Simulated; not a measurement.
Reactions of CH7B2FOSi, SMILES `BOC(F)B[SiH3]`.

Calculated with an electronic-structure code (gas phase, PBE0-D4/def2-TZVP geometries, no zero-point term in ΔE). CCSD(T)/CBS is the MP2 limit (def2-TZVPP, def2-QZVPP) plus CCSD(T) − MP2 in def2-TZVPP, frozen cores. This one scheme is used for every species. Functionals use def2-TZVPP. Each species was taken in one conformer, which may not be the lowest.

```tsv
reaction	MP2/CBS(def2) (kcal/mol)	ωB97X-V (kcal/mol)	B2PLYP (kcal/mol)	CCSD/CBS(def2) (kcal/mol)	CCSD(T)/CBS(def2) (kcal/mol)
`BOC(F)B[SiH3]` + HCl → `[SiH3]BCl` + `BOCF`	-28.4	-26.7	-28.2	-26.9	-27.0
`BOC(F)B[SiH3]` + `N[SiH3]` → `[SiH3]BN[SiH3]` + `BOCF`	-38.2	-36.6	-37.7	-37.0	-37.3
`BOC(F)B[SiH3]` + silanol → `[SiH3]BO[SiH3]` + `BOCF`	-36.8	-36.2	-37.9	-36.5	-36.3
`BOC(F)B[SiH3]` + dimethylamine → `CN(C)B[SiH3]` + `BOCF`	-45.2	-42.1	-43.7	-42.8	-43.7
`BOC(F)B[SiH3]` + `C[SiH2]O` → `C[SiH2]OB[SiH3]` + `BOCF`	-37.2	-36.6	-38.1	-36.9	-36.7
```

Largest T1 diagnostic: 0.014, for `BOC(F)B[SiH3]`.

Wall-clock times of runs on species here: PBE0-D4/def2-TZVP vibrational analysis (9 runs), 1.5 s to 3.1 min each. They ran on 2 to 4 threads of various AMD EPYC and Arm Neoverse processors (where recorded). Some shared hosts; development build.
